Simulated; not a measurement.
The fermium anion Fm- inside a hard spherical wall (all orbitals vanish at R), configuration held at [Rn] 5f13 7s2 and not refilled when levels cross. Method: scalar-relativistic Kohn-Sham, PBE, spin-polarised, spherical densities, finite nucleus; open shells are filled with parallel spins first (spin-orbit coupling, left out, can overturn this in heavy ions); Fermi nuclear charge, rms radius 5.89 fm (estimated from 0.836 A^(1/3) + 0.57 fm); computed with a radial shooting solver on a logarithmic mesh with Libxc functionals. Eigenvalues in eV for spin up, with the zero of energy where the potential of the charges vanishes at infinity; a dash marks a level that is unbound or too diffuse for the functional's potential to be trusted. A positive occupied level is held by the wall or, in an anion where self-interaction has pushed it up, behind a barrier. The pressure on the wall is -dE/dV.

R (bohr)  E (hartree)  kinetic (hartree)    e(6s)    e(6p)   e(7s)  e(7p, empty)   e(5f)  e(6d, empty)  pressure (GPa)
15        -34692.7461          42386.577  -51.795  -17.492   0.739             -   3.134             -          0.0166
10        -34692.7275          42386.618  -50.339  -16.105   1.609             -   4.585             -           0.225
8         -34692.6909          42386.759  -49.102  -14.899   2.669         5.832   5.804         6.681            1.17
5         -34692.3209          42388.085  -44.123  -10.249   9.380        17.265  10.795        13.229            33.7
4         -34691.6315          42390.772  -39.326   -5.893  18.721        32.057  15.826        19.872             180
3         -34688.5994          42403.004  -26.786    6.630  50.160        76.304  29.869        38.654            1670
2.5       -34683.0540          42424.314  -11.572   24.087  95.887        134.69  47.317        63.949            6720
2         -34665.9239          42485.803   23.831   68.668  208.53        269.72  84.485        126.09           35200

Time and hardware: 8 timed runs behind this took 0.29 to 2.1 s of wall time each (median 0.34 s), on one thread (processor not recorded).
